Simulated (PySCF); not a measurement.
# Computed properties of Mg(Cl)(SeH) (ClHMgSe), SMILES [Cl][Mg][SeH]

ClHMgSe, SMILES [Cl][Mg][SeH]. Geometry optimised at ωB97X-D3(BJ)/def2-TZVP. Other conformers were not sampled. All values are computed for the isolated molecule unless a solvent is named; none is compared with measurement here.

**Structure.** The optimised structure has Cs symmetry. All 6 harmonic modes at ωB97X-D3(BJ)/def2-TZVP (PySCF) are real, so it is a minimum. With heavy atoms numbered as in [Mg:1]([Cl:2])[SeH:3], the shortest bond between them is Mg1–Cl2 at 2.176 Å and the longest Mg1–Se3 at 2.387 Å.

**Vibrations.** The strongest infrared lines (harmonic, unscaled, degenerate partners summed) lie at 576 cm⁻¹ (134 km/mol, Mg 76 %, Cl 20 %), 94 cm⁻¹ (41 km/mol, Mg 77 %, Cl 15 %), 103 cm⁻¹ (40 km/mol, Mg 80 %, Cl 15 %). The softest mode is at 94 cm⁻¹ and the zero-point energy is 5.7 kcal/mol.

**Electronic structure.** CAM-B3LYP/def2-TZVPD (PySCF) places the frontier levels at -8.44 and -0.96 eV, a gap of 7.48 eV, and gives a dipole moment of 0.89 D and a mean polarisability of 68.2 bohr³.

**Excitations.** TDDFT-M06-2X/def2-SVPD (PySCF) has S1 at 4.29 eV (289 nm, f = 0.040, weak); the most intense of the 10 singlets computed lies at 6.19 eV (f = 0.29). T1 (TDA) is at 4.03 eV. No vertical singlet excitation falls in the visible range (under 3.1 eV).

**NMR.** GIAO shifts at PBE0/pcSseg-2 (PySCF) (non-relativistic, atoms alike by connectivity averaged): ¹H at -0.9 ppm against TMS. This hydrogen is bonded to selenium, whose spin–orbit effect on the shift is left out.
